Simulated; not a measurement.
All-electron atom: the neodymium ion Nd4+ in [Xe] 4f2. Calculated with a radial shooting solver on a logarithmic mesh with Libxc functionals: scalar-relativistic Kohn-Sham, SCAN, spin-polarised, spherical densities, finite nucleus; open shells are filled with parallel spins first (spin-orbit coupling, left out, can overturn this in heavy ions); meta-GGA in the generalised Kohn-Sham scheme; Fermi nuclear charge, rms radius 4.9123 fm.

Normalised radial functions P(r) = r R(r), r in bohr:

r         4d down    5s up
0.001267   0.0000   0.0473
0.001663   0.0000   0.0589
0.0022     0.0001   0.0731
0.002888   0.0001   0.0891
0.003821   0.0003   0.1074
0.005056   0.0006   0.1266
0.006637   0.0012   0.1439
0.008781   0.0025   0.1568
0.01153    0.0053   0.1591
0.01525    0.0111   0.1436
0.02002    0.0224   0.1032
0.02649    0.0449   0.0300
0.03477    0.0854  -0.0688
0.046      0.1578  -0.1784
0.06038    0.2695  -0.2500
0.07989    0.4301  -0.2277
0.1049     0.6083  -0.0745
0.1387     0.7437   0.1774
0.1836     0.7079   0.3638
0.241      0.3979   0.2864
0.3188    -0.2073  -0.0965
0.4185    -0.8735  -0.4873
0.5537    -1.2993  -0.4774
0.7268    -1.2512   0.0444
0.9616    -0.8500   0.7255
1.262     -0.4188   1.0106
1.67      -0.1394   0.8137
2.192     -0.0307   0.4188
2.9       -0.0036   0.1263
3.807     -0.0002   0.0214
5.037     0.0000   0.0016

4d down: eigenvalue -168.32 eV, 1 radial node at r = 0.293 bohr, <r> = 0.699 bohr, 90 % of the charge inside 1.05 bohr. 5s up: eigenvalue -84.749 eV, 4 radial nodes at r = 0.0290, 0.115, 0.301, 0.714 bohr, <r> = 1.40 bohr, 90 % of the charge inside 1.99 bohr.

Empty levels of this run are not shown, since the potential may be unsettled where no density lies.

Cost: the run behind this took 0.32 s on one thread (processor not recorded).
